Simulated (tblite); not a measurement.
Species: C4H7BF2O3.
Geometry (GFN2-xTB, Å), atoms numbered from 1 in this order:
```
atom  x, y, z in Å
F1     2.9225   -0.6227    1.4894
C2     2.4129   -1.0400    0.2967
F3     3.0093   -2.2055    0.0281
O4     1.0789   -1.2551    0.3882
C5     0.2861   -0.0788    0.4070
C6    -1.1701   -0.5231    0.5238
C7    -2.0735    0.6913    0.3208
O8    -1.7409    1.3944   -0.8602
B9    -0.4971    1.3317   -1.3573
O10    0.5215    0.6482   -0.7612
H11    2.7040   -0.2967   -0.4656
H12    0.5842    0.5400    1.2728
H13   -1.3495   -1.2574   -0.2630
H14   -1.3406   -0.9866    1.4929
H15   -1.9853    1.3817    1.1691
H16   -3.1187    0.3815    0.2269
H17   -0.2506    1.9090   -2.3386
```

Method: GFN2-xTB as coded in tblite; computed harmonic values from a numerical Hessian at the method's own geometry, unscaled. This tight-binding method is rough: wavenumbers can miss measured ones by several per cent, in bad cases by 10 to 20. Modes of hydrogen on boron can be 10 to 20 % off. One conformer, not necessarily the lowest.

Harmonic wavenumbers (cm⁻¹): 42.0, 62.4, 107.3, 137.7, 222.9, 285.6, 354.3, 388.0, 458.0, 500.4, 522.2, 532.5, 647.2, 728.4, 771.3, 869.5, 886.7, 927.7, 972.0, 998.9, 1018.6, 1053.8, 1083.4, 1098.8, 1119.4, 1136.5, 1160.3, 1177.9, 1212.0, 1237.7, 1270.6, 1274.1, 1285.9, 1315.6, 1333.3, 1337.1, 1450.9, 1470.2, 2699.1, 2823.1, 2888.3, 2905.7, 2949.3, 3003.3, 3027.8.

A = 3408, B = 694.9, C = 656.4 MHz; mass 152.046 u (most abundant isotopes); point group C1, symmetry number 1.

Q: Zero-point energy?

A: ½Σν̃ = 26374 cm⁻¹ = 315.50 kJ/mol.

Q: Entropy at 350 K, 1 bar (ideal gas, RRHO, classical rotation)?

A: Translation 174.85, rotation 126.33, vibration 129.84: S = 431.0 J/(mol K).

Q: And Cp and H(350 K) − H(0)?

A: Cp = 171.33 J/(mol K), of which vibrations give 138.07 (their classical limit is 45 R = 374.2); H(350 K) − H(0) = 35.18 kJ/mol without the zero-point energy, 23.54 from vibrations.

Q: What must be added to the electronic energy to get the Gibbs energy at 350 K and 1 bar?

A: ZPE + [H(350 K) − H(0)] − T·S = 315.50 + 35.18 − 150.86 = 199.82 kJ/mol.

Q: How do the functions run with temperature in this model?

A: 
| T (K) | S (J/(mol K)) | Cp (J/(mol K)) | H − H(0) (kJ/mol) | G − H(0) (kJ/mol) | ln q(vib) |
| --- | --- | --- | --- | --- | --- |
| 50 | 250.7 | 54.3 | 2.12 | -10.41 | 0.60 |
| 100 | 293.9 | 71.9 | 5.29 | -24.10 | 1.77 |
| 298.15 | 405.4 | 149.3 | 26.86 | -93.99 | 6.33 |
| 373.15 | 442.3 | 180.8 | 39.25 | -125.79 | 8.06 |
| 500 | 501.8 | 226.4 | 65.21 | -185.71 | 11.02 |
| 750 | 606.1 | 286.3 | 129.98 | -324.57 | 16.78 |
| 1000 | 693.7 | 322.0 | 206.37 | -487.36 | 22.19 |

q(vib) and H(0) count from the zero-point level.

Q: Which modes carry the vibrational entropy at 350 K?

A: 42.0 cm⁻¹: 22.93; 62.4 cm⁻¹: 19.65; 107.3 cm⁻¹: 15.19; 137.7 cm⁻¹: 13.16; 222.9 cm⁻¹: 9.33; 285.6 cm⁻¹: 7.44 J/(mol K); the other 39 give 42.15 together.

Q: Blend soft modes into free rotors: weight 1/[1 + (100 cm⁻¹/ν̃)⁴] for the oscillator and the rest for a rotor with moment μB/(μ + B), μ = h/(8π²ν), B = 10⁻⁴⁴ kg m². What vibrational entropy results?

A: 117.33 J/(mol K) in place of 129.84, which changes −T·S at 350 K by +4.38 kJ/mol.

Hindered rotation and anharmonicity are outside this model. Other conformers, if any are populated, would add a mixing term that is left out. The structure is chiral; the term R ln 2 for an equal mix with its mirror image is left out.

Timing: the GFN2-xTB harmonic vibrations run behind this (17 atoms in its input) took 0.95 s (wall time) on one thread of Arm Neoverse N1. The host was shared with other jobs, which can slow a run.
